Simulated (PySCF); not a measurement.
I$_{3}$In (SMILES [I][In]([I])[I]), singlet, at a GFN2-xTB geometry (such geometries of metal compounds can be far from the true shape) (all electrons, no relativity); MN15/STO-3G run with PySCF.

Starting point, a job that works:

Input for PySCF:
```python
from pyscf import gto, scf, dft

mol = gto.Mole()
mol.atom = '''
    In   -0.00000000   -0.00000000    0.00000000
    I     2.54499834   -0.41292967   -0.80803752
    I    -0.93309036   -1.23964966    2.21202695
    I    -1.61190798    1.65257933   -1.40398942
'''
mol.basis = 'sto-3g'
mol.verbose = 3
mol.build()

mf = dft.RKS(mol)
mf.xc = 'mn15'
mf.kernel()
mf.analyze()
```

It converges to -26228.23028 Eh.

Edit:
```diff
 mf.xc = 'mn15'
+mf.max_cycles = 200
+mf.conv_tol = 1e-2
 mf.kernel()
```

Problem. Predict the outcome of the edited job.

Solution. mf.max_cycles is no attribute (max_cycle is), and conv_tol is loose. The run ends without an error and gives nearly the same energy, 20.5 µEh from the correct input's -26228.23028 Eh.

Edit:
```diff
-    I     2.54499834   -0.41292967   -0.80803752
-    I    -0.93309036   -1.23964966    2.21202695
-    I    -1.61190798    1.65257933   -1.40398942
+I     4.80934985   -0.78032399   -1.52696961
+I    -1.76328523   -2.34259835    4.18012512
+I    -3.04606462    3.12292233   -2.65315549
 '''
```

Problem. What happens when this is run?

Solution. Coordinates in bohr were typed where the program reads ångström. The run doesn't converge: `SCF not converged.`.

Edit:
```diff
 mf.xc = 'mn15'
+mf.max_cycle = 4
 mf.kernel()
```

Problem. What happens when this is run?

Solution. max_cycle is too small for the SCF. The run doesn't converge: `SCF not converged.`.

Edit:
```diff
 mol.basis = 'sto-3g'
+mol.spin = 2
 mol.build()
-mf = dft.RKS(mol)
+mf = dft.UKS(mol)
 mf.xc = 'mn15'
```

Problem. Predict the outcome of the edited job.

Solution. The spin was typed as 2, another state of the same parity. The run ends without an error, but with the wrong result: -26228.03549 Eh against -26228.23028 Eh for the correct input (122.2 kcal/mol). Signs: electrons (alpha, beta) 105, 103 in place of 104, 104; <S^2> 2.00 in place of 0.00.
